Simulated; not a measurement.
Reactions of C$_{2}$H$_{5}$ClSi (`C=C[SiH2]Cl`).

Gas-phase electronic energies from the program, PBE0-D4/def2-TZVP geometries. CBS: MP2 limit from def2 TZ/QZ plus the TZ coupled-cluster correction, frozen cores. This one scheme is used for every species, atoms too. DFT in def2-TZVPP. Open shells (•) are unrestricted, without spin–orbit coupling. Spin–orbit coupling would lower the free atoms: a little for Cl, F. Elements past krypton have def2 core potentials. For As, Ga, Ge, Sn outer-core shells are correlated without core-valence functions, so the limit isn't a true one: a few kJ/mol of doubt a bond, and 10 to 20 or more in all where bonds break to atoms. Scalar relativity is left out up to krypton. Each species was taken in one conformer, which may not be the lowest.

```csv
reaction,B2PLYP (kJ/mol),CCSD/CBS(def2) (kJ/mol),ωB97X-V (kJ/mol)
`C=C[SiH2]Cl` + `OCCO` → `C=COCCO` + `[SiH3]Cl`,43,50,40
`C=C[SiH2]Cl` + `[OH][SnH3]` → `Cl[SiH2][O][SnH3]` + `C=C`,-126,-129,-124
`C=C[SiH2]Cl` + `C=CF` → `C=CC(=C)F` + `[SiH3]Cl`,2,7,4
`C=C[SiH2]Cl` + `[AlH3]` → `[AlH2][SiH2]Cl` + `C=C`,6,5,5
`C=C[SiH2]Cl` + `[AsH3]` → `C=C[SiH2][AsH2]` + HCl,71,69,71
`C=C[SiH2]Cl` + `[NH2][GeH3]` → `Cl[SiH2][NH][GeH3]` + `C=C`,-70,-73,-70
`C=C[SiH2]Cl` + Cl• → `C=C[SiH]Cl`• + HCl,-44,-38,-41
`C=C[SiH2]Cl` + F• → `C=C[SiH]Cl`• + H–F,-185,-182,-174
`C=C[SiH2]Cl` + `BN` → `BN[SiH2]Cl` + `C=C`,-44,-47,-43
`C=C[SiH2]Cl` + `C[SiH](N)[GaH2]` → `C=C[SiH](N)Cl` + `C[SiH2][GaH2]`,-26,-26,-27
```

(1) Give the CCSD(T)/CBS values in the same order. (Estimate.)

Largest T1 diagnostic: 0.026, for `C=C[SiH]Cl`•, so its coupled-cluster energy is less sure.

Answers

(1) Computed: 50, -127, 6, 5, 66, -72, -44, -189, -45, -27 kJ/mol.

Wall times of runs on species here (2 to 14 atoms): PBE0-D4/def2-TZVPP single point (23 runs), 0.15 to 5.5 s each on 2 to 4 threads, plus one NVIDIA H100 GPU for one of the runs; PBE0-D4/def2-TZVP vibrational analysis (19 runs), 1.2 s to 3 min each on 2 to 4 threads. They ran on various AMD EPYC, Arm Neoverse and Intel Xeon processors (where recorded). Some hosts and some GPUs were shared, so the times are rough. The program was a development build.
